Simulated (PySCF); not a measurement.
Br2, charge -1, doublet, at a GFN2-xTB geometry (a state made from the parent by changing its charge; the spin is typed, not shown lowest).

Here is a job for PySCF.
```python
from pyscf import gto, scf, dft

mol = gto.Mole()
mol.atom = '''
    Br   -0.00000000   -0.00000000   -1.52077587
    Br    0.00000000    0.00000000    1.52077587
'''
mol.basis = 'cc-pvtz'
mol.charge = -1
mol.spin = 1
mol.verbose = 4
mol.build()

mf = dft.UKS(mol)
mf.xc = 'b3lyp'
mf.kernel()
```

### Question
What is the computed <S^2> (B3LYP/cc-pVTZ run with PySCF)?

### Answer
0.753

### Question
Predict the number of basis functions from B3LYP/cc-pVTZ.

### Answer
86

### Question
What is the nuclear repulsion energy at this geometry, whatever the functional and basis?

### Answer
213.1287 Eh

The <S^2> belongs to the state on which the SCF converged, which isn't shown to be the lowest.
